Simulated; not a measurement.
Species: the bismuth ion Bi4+. Configuration: [Xe] 4f14 5d10 6s1. Calculated with a radial shooting solver on a logarithmic mesh with Libxc functionals: scalar-relativistic Kohn-Sham, SCAN, spin-unpolarised, spherical densities, finite nucleus; meta-GGA in the generalised Kohn-Sham scheme; Fermi nuclear charge, rms radius 5.5211 fm.

Local quantities along the radius. ELF = 1/(1 + alpha^2) is the electron localisation function; alpha = (tau - tau_W)/tau_unif compares the Pauli kinetic energy density with that of the uniform gas. tau is taken from the large components.

```
   r/bohr * ELF (the largest magnitude, 1, reaches the edge; | marks zero)
0.0009372 |                                                      *
 0.001082 |                                                      *
  0.00125 |                                                      *
 0.001455 |                                                      *
 0.001681 |                                                      *
 0.001941 |                                                      *
 0.002259 |                                                      *
 0.002609 |                                                      *
 0.003014 |                                                      *
  0.00348 |                                                      *
 0.004052 |                                                      *
 0.004679 |                                                      *
 0.005404 |                                                      *
 0.006291 |                                                     *
 0.007265 |                                                     *
 0.008391 |                                                    *
  0.00969 |                                                   *
  0.01128 |                                               *
  0.01303 |                                          *
  0.01505 |                                 *
  0.01752 |                        *
  0.02023 |                   *
  0.02336 |                 *
  0.02698 |                    *
  0.03141 |                           *
  0.03628 |                                  *
  0.04189 |                                       *
  0.04877 |                                        *
  0.05632 |                                     *
  0.06505 |                              *
  0.07512 |                      *
  0.08746 |                  *
    0.101 |                      *
   0.1166 |                               *
   0.1358 |                                     *
   0.1568 |                                      *
   0.1811 |                               *
   0.2092 |                   *
   0.2435 |               *
   0.2812 |                       *
   0.3248 |                                  *
   0.3781 |                                       *
   0.4366 |                                    *
   0.5043 |                            *
   0.5824 |                  *
    0.678 |                 *
    0.783 |                         *
   0.9043 |                                  *
    1.053 |                                     *
    1.216 |                                  *
    1.404 |                           *
    1.622 |                     *
    1.888 |               *
     2.18 |          *
    2.518 |      *
    2.931 |   *
    3.385 | *
    3.909 |*
    4.515 *
    5.256 *
```

On this mesh the ELF has minima near r = 0.023, 0.087, 0.24, 0.68 bohr, which separate the shells, and maxima near 0.049 (0.74), 0.16 (0.70), 0.38 (0.72), 1.1 (0.69).

Time and hardware: the run behind this needed 0.13 s of wall time on one thread of Arm Neoverse V2. The host was shared with other jobs, which can slow a run.
